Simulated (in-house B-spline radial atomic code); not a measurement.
Whole-atom quantities along the 64-electron series, configuration [Kr] 4d10 4f14 5s2 5p2. Breit and QED terms are first order and not part of the total energy; the density at the nucleus is averaged over the nuclear charge. Computed with a radial B-spline atomic code at the basis-set limit: Dirac-Hartree-Fock, average of the configuration, finite nuclei.

```json
{"ion": "Fr23+", "Z": "87", "E/Z² (Eh)": "-3.1841", "Σ<r²> (bohr²)": "8.1967", "n(0)/Z³ (bohr⁻³)": "5.5246", "Lamb diamagnetic shielding (ppm)": "12277", "repulsion over attraction": "0.12227", "Breit energy (eV)": "809.47", "self-energy (eV)": "727.17", "vacuum polarisation (eV)": "-158.75", "Dirac less non-relativistic energy (Eh)": "-1828.81"}
{"ion": "Ra24+", "Z": "88", "E/Z² (Eh)": "-3.2022", "Σ<r²> (bohr²)": "7.8499", "n(0)/Z³ (bohr⁻³)": "5.7772", "Lamb diamagnetic shielding (ppm)": "12504.5", "repulsion over attraction": "0.12087", "Breit energy (eV)": "843.16", "self-energy (eV)": "762.72", "vacuum polarisation (eV)": "-169.09", "Dirac less non-relativistic energy (Eh)": "-1929.77"}
{"ion": "Ac25+", "Z": "89", "E/Z² (Eh)": "-3.2204", "Σ<r²> (bohr²)": "7.5252", "n(0)/Z³ (bohr⁻³)": "6.0875", "Lamb diamagnetic shielding (ppm)": "12735.7", "repulsion over attraction": "0.11948", "Breit energy (eV)": "877.96", "self-energy (eV)": "799.87", "vacuum polarisation (eV)": "-180.19", "Dirac less non-relativistic energy (Eh)": "-2035.67"}
{"ion": "Th26+", "Z": "90", "E/Z² (Eh)": "?", "Σ<r²> (bohr²)": "?", "n(0)/Z³ (bohr⁻³)": "?", "Lamb diamagnetic shielding (ppm)": "?", "repulsion over attraction": "?", "Breit energy (eV)": "?", "self-energy (eV)": "?", "vacuum polarisation (eV)": "?", "Dirac less non-relativistic energy (Eh)": "?"}
{"ion": "Pa27+", "Z": "91", "E/Z² (Eh)": "-3.2569", "Σ<r²> (bohr²)": "6.9345", "n(0)/Z³ (bohr⁻³)": "6.69", "Lamb diamagnetic shielding (ppm)": "13208.4", "repulsion over attraction": "0.11672", "Breit energy (eV)": "950.89", "self-energy (eV)": "879.23", "vacuum polarisation (eV)": "-204.42", "Dirac less non-relativistic energy (Eh)": "-2262"}
{"ion": "U28+", "Z": "92", "E/Z² (Eh)": "?", "Σ<r²> (bohr²)": "?", "n(0)/Z³ (bohr⁻³)": "?", "Lamb diamagnetic shielding (ppm)": "?", "repulsion over attraction": "?", "Breit energy (eV)": "?", "self-energy (eV)": "?", "vacuum polarisation (eV)": "?", "Dirac less non-relativistic energy (Eh)": "?"}
{"ion": "Np29+", "Z": "93", "E/Z² (Eh)": "-3.2935", "Σ<r²> (bohr²)": "6.4115", "n(0)/Z³ (bohr⁻³)": "7.358", "Lamb diamagnetic shielding (ppm)": "13696.7", "repulsion over attraction": "0.11398", "Breit energy (eV)": "1028.54", "self-energy (eV)": "966.01", "vacuum polarisation (eV)": "-231.86", "Dirac less non-relativistic energy (Eh)": "-2509.56"}
{"ion": "Pu30+", "Z": "94", "E/Z² (Eh)": "-3.3118", "Σ<r²> (bohr²)": "6.172", "n(0)/Z³ (bohr⁻³)": "7.6214", "Lamb diamagnetic shielding (ppm)": "13946.1", "repulsion over attraction": "0.11263", "Breit energy (eV)": "1069.15", "self-energy (eV)": "1012.43", "vacuum polarisation (eV)": "-246.62", "Dirac less non-relativistic energy (Eh)": "-2641.2"}
{"ion": "Am31+", "Z": "95", "E/Z² (Eh)": "-3.3302", "Σ<r²> (bohr²)": "5.9456", "n(0)/Z³ (bohr⁻³)": "8.0113", "Lamb diamagnetic shielding (ppm)": "14201", "repulsion over attraction": "0.11128", "Breit energy (eV)": "1111.13", "self-energy (eV)": "1061.01", "vacuum polarisation (eV)": "-262.68", "Dirac less non-relativistic energy (Eh)": "-2779.56"}
{"ion": "Cm32+", "Z": "96", "E/Z² (Eh)": "-3.3489", "Σ<r²> (bohr²)": "5.7313", "n(0)/Z³ (bohr⁻³)": "8.5163", "Lamb diamagnetic shielding (ppm)": "14461.8", "repulsion over attraction": "0.10992", "Breit energy (eV)": "1154.52", "self-energy (eV)": "1111.85", "vacuum polarisation (eV)": "-280.13", "Dirac less non-relativistic energy (Eh)": "-2924.86"}
{"ion": "Bk33+", "Z": "97", "E/Z² (Eh)": "-3.3675", "Σ<r²> (bohr²)": "5.5283", "n(0)/Z³ (bohr⁻³)": "8.9749", "Lamb diamagnetic shielding (ppm)": "14726.6", "repulsion over attraction": "0.10858", "Breit energy (eV)": "1199.22", "self-energy (eV)": "1164.96", "vacuum polarisation (eV)": "-298.48", "Dirac less non-relativistic energy (Eh)": "-3076.2"}
{"ion": "Cf34+", "Z": "98", "E/Z² (Eh)": "-3.3863", "Σ<r²> (bohr²)": "5.3357", "n(0)/Z³ (bohr⁻³)": "9.4345", "Lamb diamagnetic shielding (ppm)": "14996.5", "repulsion over attraction": "0.10724", "Breit energy (eV)": "1245.32", "self-energy (eV)": "1220.44", "vacuum polarisation (eV)": "-317.96", "Dirac less non-relativistic energy (Eh)": "-3234.2"}
{"ion": "Es35+", "Z": "99", "E/Z² (Eh)": "?", "Σ<r²> (bohr²)": "?", "n(0)/Z³ (bohr⁻³)": "?", "Lamb diamagnetic shielding (ppm)": "?", "repulsion over attraction": "?", "Breit energy (eV)": "?", "self-energy (eV)": "?", "vacuum polarisation (eV)": "?", "Dirac less non-relativistic energy (Eh)": "?"}
{"ion": "Fm36+", "Z": "100", "E/Z² (Eh)": "-3.4242", "Σ<r²> (bohr²)": "4.9789", "n(0)/Z³ (bohr⁻³)": "10.46", "Lamb diamagnetic shielding (ppm)": "15553", "repulsion over attraction": "0.10459", "Breit energy (eV)": "1341.99", "self-energy (eV)": "1339.07", "vacuum polarisation (eV)": "-361.02", "Dirac less non-relativistic energy (Eh)": "-3572.03"}
```

Task: Fill in the row of Th26+.

Result: E/Z² (Eh): -3.2386; Σ<r²> (bohr²): 7.2207; n(0)/Z³ (bohr⁻³): 6.3202; Lamb diamagnetic shielding (ppm): 12969.6; repulsion over attraction: 0.1181; Breit energy (eV): 913.81; self-energy (eV): 838.66; vacuum polarisation (eV): -191.77; Dirac less non-relativistic energy (Eh): -2145.91.

Task: Fill in the row of U28+.

Result: E/Z² (Eh): -3.2751; Σ<r²> (bohr²): 6.6653; n(0)/Z³ (bohr⁻³): 6.9217; Lamb diamagnetic shielding (ppm): 13449.6; repulsion over attraction: 0.11535; Breit energy (eV): 989.04; self-energy (eV): 921.61; vacuum polarisation (eV): -217.44; Dirac less non-relativistic energy (Eh): -2382.41.

Task: Fill in the row of Es35+.

Result: E/Z² (Eh): -3.4052; Σ<r²> (bohr²): 5.1528; n(0)/Z³ (bohr⁻³): 9.947; Lamb diamagnetic shielding (ppm): 15272; repulsion over attraction: 0.10591; Breit energy (eV): 1292.91; self-energy (eV): 1278.43; vacuum polarisation (eV): -338.84; Dirac less non-relativistic energy (Eh): -3399.51.

Task: With what power of Z does the column «Σ<r²> (bohr²)» change over this range?

Result: A fit of the logarithm of its size against log Z from Z = 87 to 100 has slope -3.57. Unscreened non-relativistic hydrogenic orbitals would give -2.

Cost: 28 timed runs behind this took 0.06 to 1.7 s of wall time each (median 0.45 s), on one thread (processor not recorded).
